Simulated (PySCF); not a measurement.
Species: 2-(ethylthio)butane, C6H14S.
Atom-mapped SMILES: `[CH3:1][CH2:2][S:3][C@H:4]([CH3:5])[CH2:6][CH3:7]` (hydrogens: H8, H9, H10 on C1; H11, H12 on C2; H13 on C4; H14, H15, H16 on C5; H17, H18 on C6; H19, H20, H21 on C7)

The same species was optimised twice, with GFN2-xTB and with PBE0-D3(BJ)/def2-SVP (PySCF), and the same property calculations (PySCF, gas phase) were run on both structures.

```
     coordinate  GFN2-xTB  PBE0-D3(BJ)/def2-SVP  change
      S3–C4 (Å)     1.845                 1.834  -0.011
      C2–S3 (Å)     1.825                 1.815  -0.010
      C6–C7 (Å)     1.523                 1.519  -0.004
      C4–C6 (Å)     1.525                 1.528  +0.003
      C4–C5 (Å)     1.521                 1.520  -0.001
      C1–C2 (Å)     1.517                 1.517   0.000
   C4–C6–C7 (°)     112.3                 114.5    +2.2
   C1–C2–S3 (°)     112.4                 114.4    +2.0
   S3–C4–C5 (°)     109.4                 111.1    +1.7
   S3–C4–C6 (°)     109.3                 108.8    -0.5
   C2–S3–C4 (°)     100.7                 101.0    +0.3
   C5–C4–C6 (°)     112.2                 112.3    +0.1
C1–C2–S3–C4 (°)       -79                   -77      +2
C2–S3–C4–C5 (°)       -94                   -82     +12
S3–C4–C6–C7 (°)       -67                   -68      -1
```

Rotational constants: A = 2539, B = 1505, C = 1170 MHz (GFN2-xTB) against A = 2651, B = 1403, C = 1153 MHz (PBE0-D3(BJ)/def2-SVP). Point groups within 0.08 Å: C1 and C1.

On the GFN2-xTB structure: HOMO (eV) -6.19 [PBE0/pcSseg-1]; LUMO (eV) 1.05 [PBE0/pcSseg-1]; dipole (D) 1.68 [PBE0/pcSseg-1]; GIAO shielding of C1 (ppm) 167.7 [PBE0/pcSseg-1]; GIAO shielding of C2 (ppm) 154.1 [PBE0/pcSseg-1]; GIAO shielding of S3 (ppm) 454.7 [PBE0/pcSseg-1]; GIAO shielding of C4 (ppm) 135.3 [PBE0/pcSseg-1]; GIAO shielding of C5 (ppm) 159.3 [PBE0/pcSseg-1]; GIAO shielding of C6 (ppm) 153.8 [PBE0/pcSseg-1]; GIAO shielding of C7 (ppm) 171.3 [PBE0/pcSseg-1].

Question: What do these properties become on the PBE0-D3(BJ)/def2-SVP structure?

Answer: 
```csv
property,level,on GFN2-xTB,on PBE0-D3(BJ)/def2-SVP,change
HOMO (eV),PBE0/pcSseg-1,-6.19,-6.24,-0.05
LUMO (eV),PBE0/pcSseg-1,1.05,1.10,+0.05
dipole (D),PBE0/pcSseg-1,1.68,1.65,-0.03
"energy, GFN2-xTB geometry as zero (kcal/mol)",PBE0/pcSseg-1,0.0,-1.0,-1.0
GIAO shielding of C1 (ppm),PBE0/pcSseg-1,167.7,167.3,-0.4
GIAO shielding of C2 (ppm),PBE0/pcSseg-1,154.1,155.4,+1.3
GIAO shielding of S3 (ppm),PBE0/pcSseg-1,454.7,468.5,+13.8
GIAO shielding of C4 (ppm),PBE0/pcSseg-1,135.3,139.4,+4.1
GIAO shielding of C5 (ppm),PBE0/pcSseg-1,159.3,159.5,+0.2
GIAO shielding of C6 (ppm),PBE0/pcSseg-1,153.8,152.5,-1.3
GIAO shielding of C7 (ppm),PBE0/pcSseg-1,171.3,169.8,-1.5
```

The heavy atoms differ by 0.167 Å rms after alignment. Among bonds between heavy atoms C2–S3 and S3–C4 change most and about equally (-0.011 to -0.010 Å). Changes are differences of the printed values. Neither structure is proved a minimum here.

The values belong to the conformer `[CH3:1][CH2:2][S:3][C@H:4]([CH3:5])[CH2:6][CH3:7]`: C1–C2–S3–C4 -77°, C2–S3–C4–C5 -82°, S3–C4–C6–C7 -68°.

Wall-clock times with 21 atoms in the input: PBE0/pcSseg-1 NMR shielding (2 runs), 24 to 29 s each; PBE0-D3(BJ)/def2-SVP geometry optimisation, 80 s. They ran on one thread (processor not recorded). Each time covers all that its run computed.
